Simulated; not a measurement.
One start relaxed at several levels (unnamed code in def2-TZVP; correlated levels with the program's default frozen cores; the program runs unrestricted): [MnO]+, multiplicity 5.

```xyz
2

Mn     0.0156     0.0035    -0.9213
O     -0.0156    -0.0035     0.9213
```
Charge +1, spin multiplicity 5.

MP2 started from a stationary point reached with r2SCANh/def2-TZVP; CCSD(T) started from a stationary point reached with r2SCANh/def2-TZVP. Bonds are judged by distance (1.2 times the sum of covalent radii, 1.32 for bridging hydrogen, 1.5 where pieces are held stiffly; atoms across a flat four-ring of two O, N, S or halogen bridges, and doubly bridged s-block atoms, are not joined).

The multiplicity alone is fixed; the levels may sit in different spatial states.

| level | first stationary point | lowering from it (kcal/mol) | final structure | point group | Mn–O bonds (Å) | lowest mode (cm⁻¹) | rough cost (core-s, shared machine) |
|---|---|---|---|---|---|---|---|
| r2SCANh | minimum | 0.0 | same bonds | C∞v | 1.727 | 662 | 90 |
| CAM-B3LYP | minimum | 0.0 | same bonds | C∞v | 1.730 | 670 | 60 |
| MP2 | minimum | 0.0 | same bonds | C∞v | 1.794 | 664 | 70 (from a pre-relaxed start) |
| CCSD(T) | minimum | 0.0 | same bonds | C∞v | 1.748 | 608 | 1000 (from a pre-relaxed start) |

No other multiplicity that converged ends lower.
r2SCANh: <S²> is 6.81 against 6.00 for a pure state, so the energy is that of a mixture of spin states.
CAM-B3LYP: <S²> is 6.80 against 6.00 for a pure state, so the energy is that of a mixture of spin states.
MP2: <S²> of the reference determinant is 7.02 against 6.00 for a pure state, so the energy is that of a mixture of spin states.
MP2, CCSD(T): Frozen core orbitals: 6, fewer than the noble-gas cores hold.
CCSD(T): <S²> of the reference determinant is 7.00 against 6.00 for a pure state, so the energy is that of a mixture of spin states.
